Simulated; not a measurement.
Calculated with an electronic-structure code (gas phase, PBE0-D4/def2-TZVP geometries, no zero-point term in ΔE). CCSD(T)/CBS adds triple-zeta CCSD(T) − MP2 to the extrapolated MP2 energy (def2 sets, frozen cores). This one scheme is used for every species, atoms too. For atomizations the MP2-based limit and the directly extrapolated one differ by several kJ/mol either way, and by 10 to 25 for some Ge, Se and Sn compounds, so smaller differences from it don't rank the levels. Functionals use def2-TZVPP. Open shells (•) are unrestricted, without spin–orbit coupling. Spin–orbit coupling would lower the free atoms: a little for C, O, Si; clearly for Ga. For Ga outer-core shells are correlated without core-valence functions, so the limit isn't a true one: a few kJ/mol of doubt a bond, and 10 to 20 or more in all where bonds break to atoms. Scalar relativity is left out up to krypton. One conformer a species, not always the lowest.

`C[C](=O)[GaH][SiH3]` → 2 C• + Ga• + 7 H• + O• + Si•  (atomization)

`C[C](=O)[GaH][SiH3]`:

```xyz
12

C     0.241    1.819    1.554
C     0.226    1.229    0.186
O    -0.280    1.796   -0.769
Ga    0.855   -0.429   -0.725
Si   -0.757   -2.178   -1.088
H    -0.249    2.795    1.570
H    -0.259    1.132    2.244
H     1.276    1.907    1.896
H     2.256   -0.333   -1.424
H    -2.116   -1.770   -0.638
H    -0.837   -2.594   -2.514
H    -0.358   -3.375   -0.292
```

| level | ΔE (kJ/mol) | difference from CCSD(T)/CBS |
| --- | --- | --- |
| BLYP-D4 | 4061.3 | -19.1 |
| ωB97X-V | 4095.9 | 15.5 |
| B2PLYP | 4025.9 | -54.5 |
| revPBE | 3980.0 | -100.4 |
| BLYP | 4007.7 | -72.7 |
| r2SCAN | 4092.5 | 12.1 |
| r2SCANh | 4062.5 | -17.9 |
| CAM-B3LYP | 4062.5 | -17.9 |
| HF/def2-SVP | 2978.8 | -1101.6 |
| CCSD/def2-SVP | 3823.4 | -257.0 |
| CCSD(T)/def2-SVP | 3870.3 | -210.1 |
| MP2/def2-TZVPP | 4026.6 | -53.8 |
| MP2/def2-QZVPP | 4081.6 | 1.2 |
| SCS-MP2/def2-QZVPP | 4081.3 | 0.9 |
| HF/CBS(def2) | 2957.5 | -1122.9 |
| CCSD/CBS(def2) | 4017.2 | -63.2 |
| CCSD(T)/CBS | 4080.4 | 0 |

Largest T1 diagnostic among the species: 0.017.

From BLYP to BHLYP (50 % exact exchange), in def2-TZVPP and without D4, ΔE moves by −88.0 kJ/mol: exact exchange takes away binding that semilocal exchange gives to molecules. The D4 term adds +40.4 kJ/mol with B3LYP and +21.4 kJ/mol with PBE0; it sums over pairs of atoms, weighted by their polarisabilities, and B3LYP, whose exchange is more repulsive, gets the larger term. In def2-TZVPP, CCSD(T) changes the Hartree–Fock value by +1035.2 kJ/mol (the triples alone add +63.2 kJ/mol) and MP2 changes it by +1074.5 kJ/mol; breaking electron pairs costs correlation energy, which Hartree–Fock lacks.

B3LYP here is the variant with VWN-RPA as its local correlation; programs differ in this.

Wall times of runs on species here (12 atoms): BLYP-D4/def2-TZVPP single point, 2.5 s; PBE0-D4/def2-TZVPP single point, 4.4 s; CCSD(T)/def2-SVP single point, 14 s; MP2/def2-QZVPP single point, 36 s; PBE0-D4/def2-TZVP vibrational analysis, 4 min; CCSD(T)/def2-TZVPP single point, 6.4 min. They ran on 4 threads of Arm Neoverse V2. The hosts were shared, and the program was a development build.
